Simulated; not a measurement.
Reactions of C₂H₈OSi₂, SMILES `C[SiH]1CO[SiH2]1`.

Gas-phase electronic energies from the program, PBE0-D4/def2-TZVP geometries. CCSD(T)/CBS adds triple-zeta CCSD(T) − MP2 to the extrapolated MP2 energy (def2 sets, frozen cores). This one scheme is used for every species. DFT in def2-TZVPP. B3LYP here is the variant with VWN-RPA as its local correlation; programs differ in this. def2 core potentials past Kr. For Cd outer-core shells are correlated without core-valence functions, which leaves a few kJ/mol of doubt a bond. One conformer a species, not always the lowest.

| reaction | ωB97M-V (kJ/mol) | PBE-D4 (kJ/mol) | ωB97X-V (kJ/mol) | B3LYP-D4 (kJ/mol) | CCSD(T)/CBS(def2) (kJ/mol) |
| --- | --- | --- | --- | --- | --- |
| `C[SiH]1CO[SiH2]1` + `OB(F)O[SiH3]` → `[SiH3][SiH]1CO[SiH2]1` + `COB(O)F` | 178 | 148 | 169 | 169 | 176 |
| `C[SiH]1CO[SiH2]1` → `CC1(O)[SiH2][SiH2]1` | 204 | 184 | 206 | 202 | 202 |
| `C[SiH]1CO[SiH2]1` → `C1C[SiH2][SiH2]O1` | -33 | -31 | -37 | -35 | -36 |
| `C[SiH]1CO[SiH2]1` + `O=CO` → `C1O[SiH2][SiH2]1` + `COC=O` | 84 | 84 | 79 | 79 | 84 |
| `C[SiH]1CO[SiH2]1` → `O/C=C/[SiH2][SiH3]` | 119 | 107 | 120 | 104 | 114 |
| `C[SiH]1CO[SiH2]1` + `N[SiH](O)F` → `C[Si](N)(O)F` + `C1O[SiH2][SiH2]1` | -11 | -9 | -11 | -10 | -9 |
| `C[SiH]1CO[SiH2]1` + `[OH][Cd][F]` → `C[O][Cd][F]` + `C1O[SiH2][SiH2]1` | 107 | 103 | 101 | 100 | 110 |

Largest T1 diagnostic: 0.018, for `C[O][Cd][F]`.

Wall times of runs on species here (4 to 13 atoms): PBE-D4/def2-TZVPP single point (14 runs), 1.2 to 8.5 s each on 2 to 4 threads; CCSD(T)/def2-TZVPP single point (14 runs), 3.2 s to 4.7 min each on 2 to 4 threads, plus one NVIDIA H100 GPU for one of the runs. They ran on various AMD EPYC, Arm Neoverse and Intel Xeon processors (where recorded). Some hosts and some GPUs were shared with other jobs. The program was a development build.
